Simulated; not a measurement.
Consider the ligand exchange at the Si–C bond: `O=C[SiH](O)Cl` + `[NH2][GeH2][OH]` → `[OH][GeH2][NH][SiH](O)Cl` + `C=O`.

Computed with an electronic-structure code on PBE0-D4/def2-TZVP structures; ΔE is electronic, products minus reactants. CCSD(T)/CBS is the MP2 limit (def2-TZVPP, def2-QZVPP) plus CCSD(T) − MP2 in def2-TZVPP, frozen cores. This one scheme is used for every species. DFT in def2-TZVPP. B3LYP here is the variant with VWN-RPA as its local correlation; programs differ in this. For Ge outer-core shells are correlated without core-valence functions, which leaves a few kJ/mol of doubt a bond. Scalar relativity is left out up to krypton. Each species was taken in one conformer, which may not be the lowest.

(1) Is it downhill or uphill in electronic energy at CCSD(T)/CBS, and by how much? (Estimate.)

(2) What do these levels give: PBE0-D4, ωB97M-V, PBE, r2SCAN, B3LYP, SCS-MP2/def2-QZVPP? (An estimate is asked.)

Largest T1 diagnostic among the species: 0.015.

Answers

(1) The program gave: Downhill: ΔE = -112.3 kJ/mol.

(2) The program gave: PBE0-D4 -106.6, ωB97M-V -111.0, PBE -92.8, r2SCAN -105.8, B3LYP -100.8, SCS-MP2/def2-QZVPP -114.5 kJ/mol.

The D4 term adds −9.9 kJ/mol with B3LYP and −5.6 kJ/mol with PBE0; it sums over pairs of atoms, weighted by their polarisabilities, and B3LYP, whose exchange is more repulsive, gets the larger term. From PBE to PBE0 (25 % exact exchange), in def2-TZVPP and without D4, ΔE moves by −8.2 kJ/mol.

Wall times of runs on species here (4 to 12 atoms): PBE0-D4/def2-TZVPP single point (4 runs), 0.35 to 2.5 s each on 2 threads, plus one NVIDIA H100 GPU for one of the runs; PBE0-D4/def2-TZVP vibrational analysis (3 runs), 4 s to 1.8 min each on 2 threads. They ran on various AMD EPYC, Arm Neoverse and Intel Xeon processors (where recorded). Some hosts and some GPUs were shared with other jobs. The program was a development build.
